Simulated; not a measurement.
Kinetic energies: the exact non-interacting value of the Kohn-Sham orbitals and orbital-free approximations, as 100 (|E| - |E exact|)/|E exact|, negative where the magnitude is too small. Species: Sr+ [Kr] 5s1; O5+ [He] 2s1; Be [He] 2s2. Calculated with a radial shooting solver on a logarithmic mesh with Libxc functionals: non-relativistic Kohn-Sham, LDA (Slater exchange, Perdew-Wang correlation), spin-polarised, spherical densities, point nucleus. Every spin shell is full or empty, so the densities are truly spherical. Functionals are evaluated on that one density, not self-consistently.

| functional | Sr+ | O5+ | Be |
|---|---|---|---|
| exact (hartree) | 3126.79 | 63.5306 | 14.3088 |
| Thomas-Fermi | -5.76 | -9.94 | -10.26 |
| von Weizsacker | -54.53 | -6.18 | -6.60 |
| TF + vW | +39.71 | +83.88 | +83.14 |
| TF + vW/9 | -0.71 | +0.48 | +0.12 |
| TF + vW/5 | +3.33 | +8.82 | +8.42 |
| LC94 | +0.05 | +0.29 | +0.09 |
| APBEK | +0.12 | +0.25 | +0.10 |
| revAPBEK | +0.33 | +1.07 | +0.92 |
| Perdew 92 | -0.70 | +0.50 | +0.14 |
| Thakkar | -0.49 | +0.49 | +0.33 |
| Pearson | -1.03 | -3.99 | -4.20 |
| LKT | +21.29 | +55.37 | +54.18 |
| PG1 | +16.80 | +48.10 | +46.76 |
| DePristo-Kress | -0.07 | -0.12 | -1.38 |
| Ernzerhof | -0.38 | +3.28 | +2.21 |

Run times: 3 timed runs behind this took 0.06 to 0.17 s of wall time each, on one thread (processor not recorded).
